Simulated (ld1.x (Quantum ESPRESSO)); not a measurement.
## Scattering properties, PAW potential for Ru (Z = 44)

- Element: Ru
- Generator: ld1.x (Quantum ESPRESSO) 7.5
- Type: PAW
- Functional: revPBE
- Relativity: scalar-relativistic
- Frozen core: [Ar] 3d10 4s2
- Valence charge: 14
- Reference configuration: 4p6 4d8 5s0 5p0
- Partial waves: 5s (bound, empty): rcut 1.90, rcutus 2.15 bohr; 5s channel at 2.75 Ry: rcut 1.90, rcutus 2.15 bohr; 4p (bound): rcut 1.60, rcutus 2.05 bohr; 5p (bound, empty): rcut 1.60, rcutus 2.05 bohr; 4d (bound): rcut 0.95, rcutus 1.30 bohr; 4d channel at 0.7 Ry: rcut 0.95, rcutus 1.30 bohr
- Local potential: all-electron potential smoothed inside 1.15 bohr (lloc = -1)
- Core correction: Bessel-smoothed model core inside 0.80 bohr
- Augmentation charge: BESSEL, radius 0.95 bohr

The phase is arctan(r·u′/u) with u = r·R(r), unwrapped; energies in Ry, scanned from -5 to 5 Ry. A pole is an energy at which the radial function vanishes at the test radius. The pseudo phase is shifted by a multiple of π to meet the all-electron one at the reference energy, and phase errors are pseudo minus all-electron; the curves can meet again beyond the range given. Levels narrower than the energy grid can be missing from the lists of poles.

For each channel, where are the poles, and over which energies does the pseudopotential scatter like the atom?

```csv
channel,radius (bohr),reference energy (Ry),"poles, all-electron","poles, pseudo",unbroken range about the reference energy with phases within 0.05 rad,phase error 1 Ry above the reference energy (rad)
s,2.36,-0.24,3.78,3.72,the whole range,-0.025
p,2.36,-0.04,-3.07,"-3.59, -3.09, 3.52",-3.3 to 0.8,-0.086
d,2.36,-0.23,0.41,0.41,the whole range,-0.000
```

The ghost test of this file was not conclusive. Its overlap operator is not positive definite in a basis up to 400 Ry (lowest eigenvalue s -0.08, p -0.46), so the file is unfit for use: the generalised eigenproblem breaks down once the basis is large enough, and its test numbers describe a broken file.

Phases in the d channel:

```tsv
E (Ry)	all-electron	pseudo
-5.00	1.382	1.382
-4.48	1.371	1.371
-3.96	1.357	1.357
-3.44	1.340	1.340
-2.92	1.318	1.318
-2.40	1.288	1.288
-1.88	1.241	1.240
-1.36	1.152	1.152
-0.84	0.902	0.902
-0.32	-0.588	-0.588
0.20	-1.476	-1.476
0.72	-1.661	-1.661
1.24	-1.762	-1.762
1.76	-1.856	-1.856
2.28	-1.982	-1.982
2.80	-2.207	-2.208
3.32	-2.733	-2.738
3.84	-3.650	-3.657
4.36	-4.179	-4.183
4.88	-4.399	-4.402
```

Timing: the run behind this took 0.99 s (wall time) on one thread (processor not recorded).
